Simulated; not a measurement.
Correlation energies from several functionals, in hartree. Species: Li [He] 2s1; Pb2+ [Hg]. Calculated with a radial shooting solver on a logarithmic mesh with Libxc functionals: non-relativistic Kohn-Sham, LDA (Slater exchange, Perdew-Wang correlation), spin-polarised, spherical densities, point nucleus. Every spin shell is full or empty, so the densities are truly spherical. Functionals are evaluated on that one density, not self-consistently.

functional         Li     Pb2+
PW92         -0.15016  -8.4606
VWN5         -0.15083  -8.4950
Chachiyo     -0.14699  -8.3698
PBE         -0.050761  -4.9789
PBEsol      -0.064210  -5.5708
LYP         -0.053743  -4.3968
P86         -0.052176  -5.5922
PW91        -0.056852  -5.3422
TPSS        -0.048941  -4.9772
revTPSS     -0.052013  -5.0177
SCAN        -0.045990  -5.0118
r2SCAN      -0.046033  -5.0277
B95         -0.053623  -6.1950
Tao-Mo      -0.034351  -4.8703

Of two timed runs behind this, the shorter took 0.07 s of wall time and the longer 0.25 s, on one thread (processor not recorded).
